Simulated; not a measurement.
Species: Ar V. Configuration: [Ne] 3s2 3p1.5 4f0.5 (fractional occupations, a model configuration). Calculated with a radial shooting solver on a logarithmic mesh with Libxc functionals: non-relativistic Kohn-Sham, r2SCAN, spin-polarised, spherical densities, point nucleus; open shells are filled with parallel spins first; meta-GGA in the generalised Kohn-Sham scheme.

Unscreened Slater integrals over Kohn-Sham orbitals (hartree). They are taken over the spin-up orbitals.

integral,value
"F0(4f,4f)",0.24952
"F2(4f,4f)",0.13617
"F4(4f,4f)",0.090063
"F6(4f,4f)",0.066331
"F0(4f,3p)",0.31200
"F2(4f,3p)",0.078906
"G2(4f,3p)",0.037870
"G4(4f,3p)",0.024860
"F0(4f,3s)",0.31290
"G3(4f,3s)",0.024945
"F0(4f,2p)",0.31582
"F2(4f,2p)",0.0090255
"G2(4f,2p)",0.00040639
"G4(4f,2p)",0.00025992
"F0(3p,3p)",0.68541
"F2(3p,3p)",0.35221
"F0(3p,3s)",0.70313
"G1(3p,3s)",0.47371
"F0(3p,2p)",0.92035
"F2(3p,2p)",0.18187
"G0(3p,2p)",0.074193
"G2(3p,2p)",0.075725
"F0(3s,3s)",0.72275
"F0(3s,2p)",0.95169
"G1(3s,2p)",0.079278
"F0(2p,2p)",2.4444
"F2(2p,2p)",1.1402

Derived for the open shells (J is the average intra-shell exchange parameter used in DFT+U). 3p: J = F2/5 = 0.07044 hartree. 4f: F4/F2 = 0.661, F6/F2 = 0.487, J = (286 F2 + 195 F4 + 250 F6)/6435 = 0.01136 hartree.

The calculation behind this took 0.1 s (wall time) on one thread (processor not recorded).
